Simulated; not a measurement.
Program: an electronic-structure code.

input.yaml

```yaml
crystal:
  lattice:
    - [0.0, 5.43, 5.43]
    - [5.43, 0.0, 5.43]
    - [5.43, 5.43, 0.0]
  atoms:
    - { symbol: Si, position: [0.04326752, 0.04396845, -0.02019094] }
    - { symbol: Si, position: [0.12877655, 0.16979277, 0.13230824] }
    - { symbol: Si, position: [0.00780445, -0.02258686, 0.47949591] }
    - { symbol: Si, position: [0.16239335, 0.13730838, 0.58211251] }
    - { symbol: Si, position: [0.07499, 0.54767401, -0.01712432] }
    - { symbol: Si, position: [0.18448485, 0.6911563, 0.11091726] }
    - { symbol: Si, position: [0.01630029, 0.53258894, 0.43960966] }
    - { symbol: Si, position: [0.13935533, 0.63700419, 0.60325958] }
    - { symbol: Si, position: [0.48175073, 0.06427811, -0.02864211] }
    - { symbol: Si, position: [0.68412679, 0.16923032, 0.10581334] }
    - { symbol: Si, position: [0.49726953, 0.04197083, 0.45235679] }
    - { symbol: Si, position: [0.62701702, 0.17133822, 0.59465453] }
    - { symbol: Si, position: [0.56104683, 0.55845124, 0.01075347] }
    - { symbol: Si, position: [0.69375451, 0.7153794, 0.14381315] }
    - { symbol: Si, position: [0.51982183, 0.54306438, 0.4815647] }
    - { symbol: Si, position: [0.67186993, 0.66028113, 0.61272057] }
    - { symbol: Ni, position: [0.4904491, 0.3922695, 0.85603936], spin: 0.8 }
magnetization:
  spin_polarized: true
basis:
  ecutwfc: 420.0
kpoints:
  mp_grid: { grid: [2, 2, 2] }
hamiltonian:
  xc: pbesol
  pseudopotentials: { kind: paw, paw: { folder: soft_1 } }
scf:
  occupations: { method: fermi_dirac, width: 0.02 }
  lower_state_search: "off"
  max_iter: 58
md:
  timestep: 3.0
  n_steps: 25
  ensemble: nve
  temperature: 1680.0
  initial_velocities: maxwell_boltzmann
  seed: 636496
  friction: 0.01
```

Command:

```bash
$ dft run input.yaml --threads 2 --pin off --max-ram 5120MiB --backend cpu --events-out ev --progress --plain --runs-dir out
```

Does this input run?

The program refused the input.

```
Error: invalid value for `md.friction`: only applies to ensemble: nvt_langevin or npt_langevin — drop it or switch ensemble
```

The PBEsol dynamics run behind this (17 atoms in its input) lasted 0.02 s of wall time on 2 threads of Arm Neoverse V2. The host was shared, so the time is rough. The program was a development build.
